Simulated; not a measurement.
A set of 12 reactions (ligand exchange), with CCSD(T)/CBS values in kJ/mol:

```
                                                                                                                                          reaction     ΔE
                                                            `[SiH3]C[SiH2]Br` + `[SiH3][NH][AlH][Cl]` → `[SiH3][N]([SiH3])[AlH][Cl]` + `C[SiH2]Br`  -53.5
                                                                                  `[SH][Al]1[SiH2]C[SiH2]1` + H–F → `[F][Al]1[SiH2]C[SiH2]1` + H₂S  -62.2
                                                                                                       `OC(O)[SeH]` + `OPO` → `OP(O)[SeH]` + `OCO`  -82.3
`C[N](C)[Ti]1234([OH])([N](C)C)[C@H]5[C@@H]1[C@@H]2[C@@H]3[C@H]54` + H–F → `C[N](C)[Ti]1234([F])([N](C)C)[C@H]5[C@@H]1[C@@H]2[C@@H]3[C@H]54` + H₂O  -58.6
                                                                                     `[OH][GeH2][GeH2][F]` + `SS` → `[OH][GeH2][S]S` + `[F][GeH3]`  -38.4
                                                                                               `[F][Sn][F]` + `O[SiH3]` → `[F][Sn][O][SiH3]` + H–F   11.0
                                                                               `[OH][Hf]([F])([Cl])[Br]` + CH₃SH → `C[S][Hf]([OH])([F])[Cl]` + HBr   79.3
                                                                                        `[CH3][InH][SH]` + `O[SiH3]` → `[CH3][InH][O][SiH3]` + H₂S   34.0
                                                                                       `O=C1C[SiH]1[SiH2]O` + CH₃SH → `CS[SiH2]O` + `O=C1C[SiH2]1`  -65.1
                                                                              `[NH2][Ge]([Cl])([Cl])[Cl]` + HCl → `[Cl][Ge]([Cl])([Cl])[Cl]` + NH₃  -41.4
                                                                            `[NH2][Hf]([NH2])([OH])[Cl]` + H–F → `[NH2][Hf]([NH2])([F])[Cl]` + H₂O  -45.2
                                                                                          `OB(Cl)O[SiH3]` + `O[SiH3]` → `OB(O[SiH3])O[SiH3]` + HCl  -33.5
```

Program: an electronic-structure code. Geometries: PBE0-D4/def2-TZVP. ΔE: electronic, gas phase. CBS: MP2 limit from def2 TZ/QZ plus the TZ coupled-cluster correction, frozen cores. This one scheme is used for every species. Functionals use def2-TZVPP. B3LYP here is the variant with VWN-RPA as its local correlation; programs differ in this. Elements past krypton have def2 core potentials. For Br, Ge, Hf, In, Se, Sn, Ti outer-core shells are correlated without core-valence functions, which leaves a few kJ/mol of doubt a bond. Scalar relativity is left out up to krypton. Each species was taken in one conformer, which may not be the lowest.

Give the mean, mean absolute and largest difference (level minus CCSD(T)/CBS, kJ/mol) for: PBE-D4, r2SCAN-D4, B3LYP-D4, ωB97X-V, ωB97M-V, B2PLYP, HF/def2-TZVPP, MP2/def2-TZVPP, SCS-MP2/def2-TZVPP, CCSD/def2-TZVPP, CCSD(T)/def2-TZVPP, SCS-MP2/def2-QZVPP, HF/CBS(def2), MP2/CBS(def2). (Best estimate.)

Computed: 
```csv
level,mean,mean absolute,largest
PBE-D4,2.2,7.2,11.1
r2SCAN-D4,-0.4,4.3,11.2
B3LYP-D4,-1.4,4.1,7.5
ωB97X-V,0.0,4.2,11.2
ωB97M-V,-0.5,3.8,9.4
B2PLYP,-0.2,4.0,-9.7
HF/def2-TZVPP,-1.1,7.3,20.4
MP2/def2-TZVPP,0.0,3.3,-6.9
SCS-MP2/def2-TZVPP,-0.6,2.5,5.8
CCSD/def2-TZVPP,0.6,2.4,6.1
CCSD(T)/def2-TZVPP,0.6,1.4,6.1
SCS-MP2/def2-QZVPP,-1.1,2.4,-6.0
HF/CBS(def2),-1.8,7.9,20.6
MP2/CBS(def2),-0.6,3.7,-8.8
```

The largest T1 diagnostic in the set is 0.021, for `C[N](C)[Ti]1234([OH])([N](C)C)[C@H]5[C@@H]1[C@@H]2[C@@H]3[C@H]54` (customary mark 0.02).

CCSD(T)/CBS is a level of theory with its own doubt, and the functionals carry their triple-zeta basis error, so these figures describe this set and don't rank the functionals.

Wall times of runs on species here (2 to 31 atoms): PBE-D4/def2-TZVPP single point (39 runs), 0.2 to 12 s each on 2 to 11 threads, plus one NVIDIA H100 GPU for 5 of the runs; r2SCAN-D4/def2-TZVPP single point (39 runs), 0.45 to 9 s each on 2 to 11 threads, plus one NVIDIA H100 GPU for 5 of the runs; B97M-V/def2-TZVPP single point (31 runs), 0.45 to 16 s each on 2 to 11 threads, plus one NVIDIA H100 GPU for 3 of the runs; wB97M-V/def2-TZVPP single point (39 runs), 0.55 to 27 s each on 2 to 11 threads, plus one NVIDIA H100 GPU for 5 of the runs; PBE0-D4/def2-TZVP relaxation (39 runs), 0.6 s to 1.8 min each on 2 to 11 threads, plus one NVIDIA H100 GPU for 6 of the runs; PBE0-D4/def2-TZVP vibrational analysis (28 runs), 0.8 s to 3.2 min each on 2 to 4 threads, plus one NVIDIA H100 GPU for 2 of the runs. They ran on various AMD EPYC, Arm Neoverse and Intel Xeon processors (where recorded). Some hosts and some GPUs were shared with other jobs. The program was a development build.
